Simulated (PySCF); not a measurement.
# Electron correlation in C (carbon, neutral)

[He] 2s2 2p1 3s1, high-spin 3P determinant (an excited configuration). All numbers are calculated (PySCF 2.14, the spin-free X2C one-electron Hamiltonian (Gaussian nucleus), in x2c-QZVPPall with one added diffuse shell each of s, p, d, f type (8s5p4d3f1g, 73 functions)). Frozen: 1s2; 4 electrons correlated.

```json
{"level": "CCSD", "correlation energy (mhartree)": "-86.01"}
{"level": "(T)", "correlation energy (mhartree)": "-2.31"}
{"level": "CCSD(T)", "correlation energy (mhartree)": "-88.32"}
```

Diagnostics: T1 = 0.016, D1 = 0.0402, largest double amplitude 0.125.

Question: Is a single reference adequate?

Answer: Mostly. T1 lies below 0.03, but a double amplitude of this size points to a near-degeneracy that CCSD handles and MP2 describes poorly.

Timing: the PySCF run behind this took 11 s of wall time on one thread of Arm Neoverse V1. The host was shared, so the time is rough. Work shared with other runs, such as the integrals, isn't counted.
